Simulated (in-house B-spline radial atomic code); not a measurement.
Ionisation energies along the 4-electron series, configuration [He] 2s2, as differences of self-consistent energies. Dirac energy differences include first-order Breit, QED and recoil terms. NIST's values go from ground level to ground level; the uncertainty of those that are theory runs from under 0.1 % in few-electron ions to several per cent in heavy many-electron ones. Computed with a radial B-spline atomic code at the basis-set limit: Dirac-Hartree-Fock, average of the configuration, finite nuclei.

```csv
ion,configuration after,ionisation energy (eV),IE/(q+1)² (eV),-ε less Coulomb ΔSCF (eV),Breit and QED recoil part (eV),tabulated value (eV),tabulated kind,computed minus tabulated (eV)
Pu90+,[He] 2s1,34145.6,4.1234,0.45084,-97.489,34100,tabulated theory,46
Am91+,[He] 2s1,35060.6,4.1423,0.45704,-101.76,35100,tabulated theory,-39
Cm92+,[He] 2s1,35997.0,4.162,0.46353,-106.18,36000,tabulated theory,-3
Bk93+,[He] 2s1,36953.0,4.1821,0.47025,-110.78,37000,tabulated theory,-47
Cf94+,[He] 2s1,37929.9,4.2028,0.47723,-115.55,37900,tabulated theory,30
Es95+,[He] 2s1,?,?,?,?,?,tabulated theory,?
Fm96+,[He] 2s1,39950.5,4.246,0.49209,-125.64,40000,tabulated theory,-50
Md97+,[He] 2s1,?,?,?,?,?,tabulated theory,?
No98+,[He] 2s1,42065.2,4.2919,0.50827,-136.49,42100,tabulated theory,-35
```

(1) Fill in the row of Es95+.

(2) Fill in the row of Md97+.

Answers

(1) ionisation energy (eV): 38929.1; IE/(q+1)² (eV): 4.2241; -ε less Coulomb ΔSCF (eV): 0.48452; Breit and QED recoil part (eV): -120.5; tabulated value (eV): 38900; computed minus tabulated (eV): 29.

(2) ionisation energy (eV): 40995.7; IE/(q+1)² (eV): 4.2686; -ε less Coulomb ΔSCF (eV): 0.50001; Breit and QED recoil part (eV): -130.96; tabulated value (eV): 41000; computed minus tabulated (eV): -4.

Cost: 18 timed runs behind this took 0.14 to 0.33 s of wall time each (median 0.18 s), on one thread (processor not recorded).
